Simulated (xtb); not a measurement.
H7Ge3, charge +1, singlet, geometry from GFN2-xTB (a state made from the parent by changing its charge); GFN0-xTB in xtb.

Input for xtb:
```
$ xtb mol.xyz --gfn 0 --chrg 1 --uhf 0 --json

# file mol.xyz
10

Ge     2.10517554     0.54051436    -0.10919546
Ge    -0.00563252    -0.83524461    -0.31411697
Ge    -2.08063601     0.28223317     0.41586544
H      3.14162092     0.62685163     1.04993903
H      2.73953943     1.57426415    -1.08683045
H      0.23661917    -1.17295556    -1.78334654
H      0.57347034    -2.02605648     0.44626259
H     -3.15341794    -0.74232271     0.24126009
H     -2.26261313     1.47000286    -0.47692958
H     -1.88024295     0.67012238     1.84794890
```

The log (banner, timings and long lists left out):

```
   ID    Z sym.   atoms
    1   32 Ge     1-3
    2    1 H      4-10

           -------------------------------------------------
          |                Calculation Setup                |
           -------------------------------------------------

           -------------------------------------------------
          |                 G F N 0 - x T B                 |
           -------------------------------------------------

          ...................................................
          :                      SETUP                      :
          :.................................................:
          :  # basis functions                  44          :
          :  # atomic orbitals                  41          :
          :  # shells                           23          :
          :  # electrons                        18          :
          :  electronic temp.          300.0000000     K    :
          :  accuracy                    1.0000000          :
          :  -> integral cutoff          0.2500000E+02      :
          :  -> integral neglect         0.1000000E-07      :
          ...................................................

         :::::::::::::::::::::::::::::::::::::::::::::::::::::
         ::                     SUMMARY                     ::
         :::::::::::::::::::::::::::::::::::::::::::::::::::::
         :: total energy              -8.449573733072 Eh    ::
         :: gradient norm              0.042827952604 Eh/a0 ::
         :: HOMO-LUMO gap              3.155096802411 eV    ::
         ::.................................................::
         :: H0 energy                 -9.653226192009 Eh    ::
         :: repulsion energy           0.060006550466 Eh    ::
         :: electrostat energy         1.145456540945 Eh    ::
         :: -> Gsolv                   0.000000000000 Eh    ::
         ::    -> Gsasa                0.000000000000 Eh    ::
         ::    -> Gshift               0.000000000000 Eh    ::
         :: dispersion energy         -0.001810632475 Eh    ::
         :: short-range corr.          0.000000000000 Eh    ::
         :: add. restraining           0.000000000000 Eh    ::
         :: total charge               1.000000000000 e     ::
         :::::::::::::::::::::::::::::::::::::::::::::::::::::

           -------------------------------------------------
          |                Property Printout                |
[...]
      -------------------------------------------------------------
                  HL-Gap            0.1159477 Eh            3.1551 eV
             Fermi-level            0.0000000 Eh            0.0000 eV

     #   Z          covCN         q      C6AA      α(0)
     1  32 Ge       2.740     0.485   221.658    28.827
     2  32 Ge       3.689     0.451   177.922    23.795
     3  32 Ge       3.744     0.540   175.818    23.646
     4   1 H        0.920    -0.041     3.887     3.084
     5   1 H        0.920    -0.042     3.906     3.091
     6   1 H        0.931    -0.085     5.061     3.518
     7   1 H        0.931    -0.085     5.051     3.514
     8   1 H        0.939    -0.064     4.438     3.294
     9   1 H        0.939    -0.079     4.889     3.457
    10   1 H        0.939    -0.080     4.915     3.466

 Mol. C6AA /au·bohr⁶  :       3173.244857
 Mol. C8AA /au·bohr⁸  :     202098.174709
 Mol. α(0) /au        :         99.692419

Wiberg/Mayer (AO) data.
largest (>0.10) Wiberg bond orders for each atom

 ---------------------------------------------------------------------------
     #   Z sym  total        # sym  WBO       # sym  WBO       # sym  WBO
 ---------------------------------------------------------------------------
     1  32 Ge   2.790 --     5 H    0.876     4 H    0.875     2 Ge   0.849
     2  32 Ge   3.758 --     3 Ge   0.897     1 Ge   0.849     6 H    0.845
                             7 H    0.844
     3  32 Ge   3.728 --     2 Ge   0.897     8 H    0.878    10 H    0.877
                             9 H    0.876
     4   1 H    0.977 --     1 Ge   0.875
     5   1 H    0.977 --     1 Ge   0.876
     6   1 H    0.974 --     2 Ge   0.845
     7   1 H    0.974 --     2 Ge   0.844
     8   1 H    0.966 --     3 Ge   0.878
     9   1 H    0.975 --     3 Ge   0.876
    10   1 H    0.974 --     3 Ge   0.877
 ---------------------------------------------------------------------------

Topologies differ in total number of bonds
Writing topology from bond orders to xtbtopo.mol

 dipole moment from electron density (au)
     X       Y       Z
   1.2470   0.4703  -0.0076  total (Debye):    3.387

           -------------------------------------------------
          | TOTAL ENERGY               -8.449573733072 Eh   |
          | GRADIENT NORM               0.042827952604 Eh/α |
          | HOMO-LUMO GAP               3.155096802411 eV   |
           -------------------------------------------------

normal termination of xtb
```
